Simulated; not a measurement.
A CCSD(T) single point on C2H4OSe (`[SeH]C1CO1`).

```yaml
crystal:
  periodic: [false, false, false]
  atoms:
    - {symbol: Se, position_ang: [-0.171200, 0.715563, 1.828342]}
    - {symbol: C, position_ang: [-0.389761, 0.323150, -0.058894]}
    - {symbol: C, position_ang: [0.648491, -0.370351, -0.811231]}
    - {symbol: O, position_ang: [0.480345, 1.041494, -0.888305]}
    - {symbol: H, position_ang: [-0.973716, -0.436329, 2.263122]}
    - {symbol: H, position_ang: [-1.424984, 0.284640, -0.386823]}
    - {symbol: H, position_ang: [0.383937, -0.912342, -1.715749]}
    - {symbol: H, position_ang: [1.538988, -0.702825, -0.286462]}
basis:
  gaussian: {orbitals: def2-SVP}
correlation: {method: ccsd_t}
```

```sh
$ dft run in.yaml --threads 4 --pin off --events-out ev --progress --plain
```

Output of the program, abridged:

```
Functional definition: HF
934 factors; integrals over basis functions are off by at most 1.1e-3 eV
mean field evaluation 1: about -69449.3851 eV, gradient 2.6e1 eV
mean field evaluation 2: about -69449.3917 eV, gradient 2.6e1 eV
mean field evaluation 4: about -69451.2718 eV, gradient 3.8e0 eV
mean field evaluation 8: about -69451.3147 eV, gradient 1.8e-4 eV
mean field -69451.31471034 eV, -2552.2887398132 hartree, gradient 1.3e-6 eV, S^2 0.000000; 0 other end points of the search recorded, 0 dependent functions left out
12 core orbitals not correlated: weight in the atoms' cores, before any rotation towards them, 1.000 or more for the frozen orbitals, at most 0.000 for the correlated occupied ones
reference -69451.31471034 eV, -2552.2887398132 hartree; 17, 17 occupied and 65, 65 virtual orbitals, 934 factors
second order -18.84543448 eV of doubles, -0.00000000 eV of singles
cycle   1  -18.97412589 eV  change   -1.3e-1 eV  update   9.6e-2
cycle   2  -19.47744811 eV  change   -5.0e-1 eV  update   2.8e-2
cycle   3  -19.58177393 eV  change   -1.0e-1 eV  update   1.4e-2
cycle   4  -19.57421156 eV  change    7.6e-3 eV  update   3.2e-3
cycle   5  -19.57530311 eV  change   -1.1e-3 eV  update   1.6e-3
cycle   6  -19.57596906 eV  change   -6.7e-4 eV  update   5.2e-4
cycle   7  -19.57558806 eV  change    3.8e-4 eV  update   2.3e-4
cycle   8  -19.57552181 eV  change    6.6e-5 eV  update   7.6e-5
cycle   9  -19.57554522 eV  change   -2.3e-5 eV  update   2.4e-5
perturbative correction -0.59246568 eV, -0.0217727123 hartree
Total energy: -69471.48272125 eV, -2553.0299005436 hartree
```

Run time 6.5 s (4 threads of a server CPU on a shared host); peak host memory 0.37 GiB.

Correlation energy per correlated electron: -0.593 eV. T1 diagnostic: 0.0099.
